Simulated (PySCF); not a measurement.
Compound: C7H8FO (doublet state).
Structure used (GFN2-xTB), in Å, numbered top down from 1:
```
atom  x, y, z in Å
C1     3.6637   -0.7333    0.3107
C2     2.4367   -0.0505    0.6692
C3     1.1548   -0.0612    0.3896
C4     0.1876    0.8105    0.9905
C5    -1.1326    0.7925    0.7211
F6    -1.9186    1.6844    1.3852
C7    -1.8603   -0.0902   -0.1965
C8    -3.3537    0.0941   -0.2002
O9    -1.2964   -0.9123   -0.8932
H10    4.0764   -1.2365    1.1863
H11    3.5033   -1.4806   -0.4764
H12    4.4036   -0.0137   -0.0425
H13    0.7352   -0.7625   -0.3425
H14    0.5447    1.5292    1.7170
H15   -3.7449   -0.0679    0.8027
H16   -3.5967    1.1155   -0.4872
H17   -3.8100   -0.6055   -0.8943
```

The hyperfine couplings belong to this conformer and change with its torsions.

As a line formula: `C/[C]=C/C=C(/F)C(C)=O` [radical].

Method: UKS B3LYP, pcH-1 on C F H O, non-relativistic, mean-field spin-orbit, GIAO (PySCF). One conformer (not necessarily the lowest) at the GFN2-xTB geometry, without solvent, vibrations or thermal averaging. The geometry wasn't refined by DFT: couplings that depend on bond lengths, twists or pyramidal angles can differ widely from those at the functional's own minimum. The SCF solution wasn't tested for stability.

Principal values of hyperfine tensors in MHz (contact and dipolar terms together), for some of the nuclei:

| atom | isotope | A1 | A2 | A3 |
| --- | --- | --- | --- | --- |
| C2 | 13C | 185.85 | 212.11 | 412.88 |
| H13 | 1H | 163.47 | 168.23 | 175.83 |
| H11 | 1H | 137.05 | 141.07 | 150.53 |
| C4 | 13C | 61.64 | 70.04 | 70.37 |
| H12 | 1H | 26.92 | 28.30 | 46.46 |
| H10 | 1H | 19.38 | 20.88 | 38.60 |
| C1 | 13C | 12.71 | 12.99 | 26.87 |
| O9 | 17O | -11.13 | -6.27 | 0.56 |

Question: Split each tensor into its isotropic and traceless parts, and turn a_iso into mT with g = 2.0019.

Answer: a_iso = (A1 + A2 + A3)/3, Ti = Ai − a_iso; 1 mT corresponds to 28.019 MHz.

| atom | a_iso (MHz) | a_iso (mT) | T1 | T2 | T3 |
| --- | --- | --- | --- | --- | --- |
| C2 | 270.28 | 9.646 | -84.43 | -58.17 | 142.60 |
| H13 | 169.18 | 6.038 | -5.71 | -0.94 | 6.65 |
| H11 | 142.88 | 5.099 | -5.83 | -1.81 | 7.65 |
| C4 | 67.35 | 2.404 | -5.71 | 2.69 | 3.02 |
| H12 | 33.89 | 1.210 | -6.98 | -5.59 | 12.57 |
| H10 | 26.29 | 0.938 | -6.91 | -5.41 | 12.32 |
| C1 | 17.52 | 0.625 | -4.81 | -4.54 | 9.35 |
| O9 | -5.61 | -0.200 | -5.52 | -0.66 | 6.17 |

Question: What spin density at the nucleus of H11 lies behind its contact coupling (g_N = 5.58569)?

Answer: a_FC = 800.24 MHz bohr³ × g_N × ρ(0)/(2S). With a_FC = 142.88 MHz and 2S = 1, ρ(0) = 0.03197 bohr⁻³. In magnitude that is 10.0 % of the 1/π = 0.318 of a free hydrogen atom.

Question: C3 (13C, g_N = 1.40482) isn't in the table. Its spin density at the nucleus is -0.01088 bohr⁻³. What is its contact coupling?

Answer: By the same relation, a_FC = -12.23 MHz. Its full tensor has the principal values -31.09, -11.47, 5.85 MHz.

Question: Which nucleus of the table has the largest anisotropic coupling, and what is its form?

Answer: C2: -84.4, -58.2, 142.6 MHz, rhombic: the two smaller values differ by 18 % of the largest.

Question: What first-order splitting does H11 cause when the field lies along A1, A2 or A3 of its tensor (g taken as isotropic, no quadrupole term)?

Answer: 2 lines (I = 1/2), spaced by |A_i|/(g × 13.996): 4.89, 5.03, 5.37 mT along the axes of A1, A2 and A3.

Run time: the PySCF run behind this (17 atoms in its input) took 2 min of wall time on one thread of Arm Neoverse V1, with a peak memory of 1 GiB. The host was shared, so the time is rough.
